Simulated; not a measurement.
Input:
A basis named .json is the Basis Set Exchange file of that set.

Input:
```yaml
crystal:
  periodic: [false, false, false]
  atoms:
    - {symbol: Pb, position_ang: [-0.00000000, -0.00000000, -1.35978022]}
    - {symbol: Pb, position_ang: [0.00000000, 0.00000000, 1.32142475]}
    - {symbol: H, position_ang: [0.00000000, 0.00000000, 3.14514853]}
basis:
  gaussian:
    orbitals: def2-TZVPPD.json
total_charge: -1
magnetization: {spin_polarized: false}
correlation: {method: ccsd_t, electrons: outside_noble_gas}
```

Question: What final total energy does it print?

Answer: -384.47096 Eh (CCSD(T)/def2-TZVPPD). The basis has 129 functions. The run takes about 30 core-seconds (a rough figure).

It need not be the lowest isomer of its formula. Whether it binds its extra electron was not tested at this geometry.
